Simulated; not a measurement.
All-electron atom: In IV in [Kr] 4d10.

Method: Dirac Kohn-Sham, exchange-only PBE, spin-unpolarised, spherical densities, finite nucleus; Fermi nuclear charge, rms radius 4.6156 fm; computed with a radial shooting solver on a logarithmic mesh with Libxc functionals.

Energy parts (eV):
| part | energy |
|---|---|
| total | -159965.327 |
| kinetic | 168142.939 |
| electron-nucleus | -386957.351 |
| Hartree | 63111.538 |
| exchange | -4262.453 |

Orbitals (lengths in bohr, moments of r in powers of bohr; r(90%) holds 90 % of the orbital's charge):
| orbital | occ. | eigenvalue (eV) | <r^4> | r(90%) |
|---|---|---|---|---|
| 1s1/2 | 2 | -27765.27 | 3.718e-06 | 0.0534 |
| 2s1/2 | 2 | -4180.237 | 0.0006501 | 0.199 |
| 2p1/2 | 2 | -3900.461 | 0.0004205 | 0.178 |
| 2p3/2 | 4 | -3689.542 | 0.0004909 | 0.185 |
| 3s1/2 | 2 | -816.0415 | 0.02954 | 0.513 |
| 3p1/2 | 2 | -703.1227 | 0.02885 | 0.511 |
| 3p3/2 | 4 | -665.0312 | 0.03260 | 0.527 |
| 3d3/2 | 4 | -465.2536 | 0.02838 | 0.509 |
| 3d5/2 | 6 | -457.4482 | 0.02950 | 0.514 |
| 4s1/2 | 2 | -147.8267 | 0.9905 | 1.23 |
| 4p1/2 | 2 | -110.9368 | 1.339 | 1.33 |
| 4p3/2 | 4 | -104.2675 | 1.530 | 1.37 |
| 4d3/2 | 4 | -47.1126 | 4.462 | 1.79 |
| 4d5/2 | 6 | -46.2283 | 4.699 | 1.81 |

The highest occupied level is 4d5/2 at -46.228 eV. The electron density at the nucleus is 1.747e+05 e/bohr^3.

Time and hardware: the calculation behind this took 0.12 s on one thread (processor not recorded).
